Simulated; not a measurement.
Results of a calculation; reference values are marked as such.
Ionisation ladder of seaborgium, from Sg to Sg14+. Each ion is in the ground configuration listed by NIST, and IE = E(next ion) - E(this ion). Code: a radial shooting solver on a logarithmic mesh with Libxc functionals. Model: scalar-relativistic Kohn-Sham, LDA (Slater exchange, VWN5 correlation), spin-polarised, spherical densities, finite nucleus; open shells are filled with parallel spins first (spin-orbit coupling, left out, can overturn this in heavy ions); Fermi nuclear charge, rms radius 5.97 fm (estimated from 0.836 A^(1/3) + 0.57 fm).

species      configuration  E (hartree)  IE, Delta-SCF (eV)  IE, NIST (eV)       kind  error (eV)
Sg       [Rn] 5f14 6d4 7s2  -40435.4022               8.515            7.8  semi-emp.      +0.715
Sg+      [Rn] 5f14 6d3 7s2  -40435.0893              17.151           17.1  semi-emp.      +0.051
Sg2+     [Rn] 5f14 6d3 7s1  -40434.4590              26.907           25.8  semi-emp.      +1.107
Sg3+         [Rn] 5f14 6d3  -40433.4702              35.675           35.5  semi-emp.      +0.175
Sg4+         [Rn] 5f14 6d2  -40432.1592              46.945           47.2  semi-emp.      -0.255
Sg5+         [Rn] 5f14 6d1  -40430.4340              58.786           59.3  semi-emp.      -0.514
Sg6+             [Rn] 5f14  -40428.2736              110.00            109     theory        +1.0
Sg7+             [Rn] 5f13  -40424.2311              131.99            122     theory       +10.0
Sg8+             [Rn] 5f12  -40419.3806              154.85            152     theory        +2.8
Sg9+             [Rn] 5f11  -40413.6901              178.52            170     theory        +8.5
Sg10+            [Rn] 5f10  -40407.1294              202.96            200     theory        +3.0
Sg11+             [Rn] 5f9  -40399.6708              228.12            224     theory        +4.1
Sg12+             [Rn] 5f8  -40391.2877              253.95            251     theory        +2.9
Sg13+             [Rn] 5f7  -40381.9553              286.63            285     theory        +1.6
Sg14+             [Rn] 5f6  -40371.4218              314.17            306     theory        +8.2

Reference values: NIST Atomic Spectra Database (exp. = measured, semi-emp. = semi-empirical, theory = theoretical value adopted there). The ionisation energy per charge of the ion left behind rises most, in proportion, at Sg6+ ([Rn] 5f14), from 9.798 to 15.715 eV. Against the entries that are not theoretical the mean signed error is +2.1 % and the largest +9.2 %. Open shells are spherical and high-spin; term and fine-structure splittings are not resolved. Spin-orbit splitting is averaged out at the scalar-relativistic level.

Cost: 16 timed runs behind this needed 0.41 to 0.48 s of wall time each (median 0.44 s), on one thread (processor not recorded).
